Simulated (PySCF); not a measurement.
The vertical singlet excitations below were computed for one of the candidates. Theory: PySCF, TDDFT wB97X-D/def2-SVPD, vertical, gas phase, core orbitals frozen in the response. Geometries: PBE0-D3(BJ)/def2-SVP, one conformer each.

```csv
state,λ (nm),f
S1,199.8,0.0034
S2,182.5,0.021
S3,169.8,0.087
S4,164.4,0.015
S5,162.7,0.011
S6,156.3,0.033
S7,150.6,0.029
S8,149.1,0.0045
S9,146.9,0.088
S10,146.2,0.022
```

Triplets computed (Tamm–Dancoff): 6.02, 6.65, 7.08, 7.47 eV.

Orbital energies (eV): HOMO-3 -11.27, HOMO-2 -10.59, HOMO-1 -10.01, HOMO -8.30, LUMO 2.30, LUMO+1 2.79, LUMO+2 2.81.

Problem. Which structure fits? All have the formula C4H11NSi.
A. `N1[Si@@H](C)CCC1`
B. `C(CN(C)[SiH3])=C`
C. `CN1CCC[SiH2]1`

Solution. A. Its S1, at 6.20 eV, is the highest among the candidates; the nearest of the others has S1 at 5.84 eV. S1 is HOMO→LUMO (66%), HOMO→LUMO+2 (23%). Löwdin shares by element: HOMO nitrogen 55%, carbon 12% or more, silicon 8%, hydrogen 6% or more (atoms not listed hold the other 19%); LUMO silicon 25%, carbon 17% or more, hydrogen 8% or more (atoms not listed hold the other 50%). At the same level the other candidates give, for their lowest levels:
- `C=CCN(C)[SiH3]`: 212 nm (f 0.006); 202 nm (f 0.010); 182 nm (f 0.019); 180 nm (f 0.045); 174 nm (f 0.067); T1 4.50 eV; HOMO -8.31, LUMO 1.97 eV
- `CN1CCC[SiH2]1`: 215 nm (f 0.003); 203 nm (f 0.024); 181 nm (f 0.021); 171 nm (f 0.003); 167 nm (f 0.037); T1 5.62 eV; HOMO -7.97, LUMO 2.25 eV

Cost: 3 timed runs behind this (TDDFT wB97X-D/def2-SVPD; inputs of 17 atoms) took 39 to 99 s of wall time each, on one thread of AMD EPYC 9R45 (where recorded). Some hosts were shared with other jobs.
